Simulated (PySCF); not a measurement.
CH5AlO2, charge +1, doublet, geometry from GFN2-xTB (such geometries of metal compounds can be far from the true shape) (a state made from the parent by changing its charge; the spin is typed, not shown lowest). Base run: DF-PBE/aug-cc-pVDZ run with PySCF.

Input for PySCF:
```python
from pyscf import gto, scf, dft
import numpy

mol = gto.Mole()
mol.atom = '''
    Al    0.176190    0.165852    0.012091
    C    -1.366116   -1.292596   -0.090206
    H    -0.953402   -2.126593   -0.656196
    H    -2.074841   -0.656325   -0.625228
    H    -1.632320   -1.550040    0.933671
    O    -0.339862    1.480498   -0.806676
    H    -0.114749    2.364355   -1.094006
    O     1.418113   -0.421205    0.862892
    H     2.055540   -0.906229    1.376082
'''
mol.basis = 'aug-cc-pvdz'
mol.charge = 1
mol.spin = 1
mol.verbose = 4
mol.build()
print('smallest overlap eigenvalue', numpy.linalg.eigvalsh(mol.intor('int1e_ovlp'))[0])

mf = dft.UKS(mol)
mf.xc = 'pbe'
mf = mf.density_fit(auxbasis='def2-universal-jkfit')
mf.kernel()
```

Variants of this job, named by their change (in the threshold rows the call is `scf.addons.remove_linear_dep_(mf, threshold=t, lindep=t)`, with both set to the value shown):

| change | ΔE vs base (mEh) | basis functions | orbitals kept | SCF cycles | outcome |
|---|---|---|---|---|---|
| base | 0.000 | 141 | 141 | 13 | converged |
| remove_linear_dep_ threshold = 1e-2 | - | 141 | - | 50 | not converged |
| remove_linear_dep_ threshold = 1e-8 | 0.000 | 141 | 141 | 13 | converged |
| remove_linear_dep_ threshold = 1e-5 | 0.000 | 141 | 141 | 13 | converged |
| remove_linear_dep_ threshold = 1e-4 | 0.000 | 141 | 141 | 13 | converged |
| remove_linear_dep_ threshold = 1e-6 | 0.000 | 141 | 141 | 13 | converged |
| remove_linear_dep_ threshold = 1e-3 | - | 141 | - | 50 | not converged |
| cart = on | -4.829 | 149 | 149 | 13 | converged |

Open shells are given as the SCF converged; they aren't shown to be the lowest states, and a large step between rows can be another state.
